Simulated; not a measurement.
`C[Si]1(Cl)CC1` and `Cl[SiH]1CC1` differ in one atom or group.

PBE0-D4/def2-TZVP geometries, multiplicity 1.

```
                             property  `C[Si]1(Cl)CC1`
HOMO energy (ωB97M-V/def2-TZVPP) / eV            -9.04
    HOMO energy (PBE/def2-TZVPP) / eV            -5.68
HOMO–LUMO gap (B3LYP/def2-TZVPP) / eV             7.12
  LUMO energy (B3LYP/def2-TZVPP) / eV             0.46
    LUMO energy (PBE/def2-TZVPP) / eV            -0.20
LUMO energy (ωB97M-V/def2-TZVPP) / eV             2.35
```

(1) What does the change do to each property? (Estimate.)

## Answers

(1) Computed: 
```tsv
property	`Cl[SiH]1CC1`	shift
HOMO energy (ωB97M-V/def2-TZVPP) / eV	-9.26	-0.22
HOMO energy (PBE/def2-TZVPP) / eV	-5.93	-0.25
HOMO–LUMO gap (B3LYP/def2-TZVPP) / eV	7.06	-0.06
LUMO energy (B3LYP/def2-TZVPP) / eV	0.17	-0.29
LUMO energy (PBE/def2-TZVPP) / eV	-0.56	-0.36
LUMO energy (ωB97M-V/def2-TZVPP) / eV	2.13	-0.22
```

With PBE0 the HOMO falls by 0.24 eV and the LUMO falls by 0.33 eV, so the gap narrows by about 0.09 eV. PBE moves the HOMO by -0.25 eV and ωB97M-V by -0.22 eV.

B3LYP here is the variant with VWN-RPA as its local correlation; programs differ in this.

Positive LUMOs are unbound, so they and the gaps depend on the basis.

Wall times of runs on species here (9 to 12 atoms): PBE0-D4/def2-TZVPP single point (2 runs), 3 to 4.1 s each on 2 to 4 threads; PBE0-D4/def2-TZVP vibrational analysis, 2.7 min on 2 threads. They ran on Arm Neoverse V1 or Arm Neoverse V2. The hosts were shared, and the program was a development build.
